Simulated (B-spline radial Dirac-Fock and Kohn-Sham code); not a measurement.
# Photoemission from Sg⁴⁺ at 3840 eV, detector at θ = 30°, φ = 0°

System: the Sg⁴⁺ ion, 1s2 2s2 2p6 3s2 3p6 3d10 4s2 4p6 4d10 4f14 5s2 5p6 5d10 5f14 6s2 6p6 6d2 (predicted ground configuration). The computed values come from a radial finite-basis atomic code: Dirac-Hartree-Slater photoionisation with a Latter tail; cross sections with all multipoles, angular parameters from the dipole term and its interference with E2. Thresholds are orbital energies of the model. For linearly polarised light dσ/dΩ = σ/(4π) [1 + β P₂(cos θ) + (δ + γ cos²θ) sin θ cos φ], with θ from the polarisation vector and φ the angle between the beam and the projection of the electron momentum on the plane normal to the polarisation. The dipole factor is 1 + βP₂ and the non-dipole term is the rest of the bracket. Open shells are filled statistically over j.

```
subshell  threshold (eV)  σ (kb)     β      γ       δ  dipole factor  non-dipole term  dσ/dΩ (kb/sr)
      4s          2457.5    8.13  1.18   1.22   0.007          1.736           +0.459           1.42
   4p1/2          2246.8    8.29  1.21   1.08   0.005          1.757           +0.409           1.43
   4p3/2          1708.2    34.6  1.23   0.31   0.002          1.770           +0.115           5.20
   4d3/2          1374.5    45.8  1.09  -0.07   0.016          1.680           -0.018           6.06
   4d5/2          1282.2    64.0  1.31  -0.07   0.015          1.821           -0.018           9.18
   4f5/2           841.7    41.5  1.08   0.38   0.122          1.677           +0.202           6.21
   4f7/2           814.9    51.0  1.07   0.41   0.123          1.669           +0.217           7.65
      5s           634.6    2.92  1.34   0.87  -0.003          1.838           +0.325          0.503
   5p1/2           543.0    3.03  1.55   0.60  -0.034          1.972           +0.206          0.525
   5p3/2           395.2    9.98  1.43   0.13  -0.011          1.896           +0.044           1.54
   5d3/2           260.1    10.5  1.28  -0.04   0.022          1.803           -0.005           1.50
   5d5/2           238.4    14.3  1.43   0.00   0.018          1.895           +0.009           2.16
   5f5/2           83.13    5.94  1.14   0.47   0.114          1.713           +0.232          0.919
   5f7/2           79.13    7.17  1.11   0.50   0.115          1.696           +0.247           1.11
      6s           139.5   0.697  1.38   0.80  -0.004          1.863           +0.298          0.120
   6p1/2           109.0   0.639  1.60   0.49  -0.033          2.003           +0.169          0.111
   6p3/2           81.51    1.78  1.47   0.10  -0.011          1.918           +0.033          0.276
   6d3/2           46.57   0.232  1.31  -0.03   0.023          1.822           -0.001         0.0336
   6d5/2           44.20   0.305  1.45   0.02   0.018          1.905           +0.015         0.0466
```
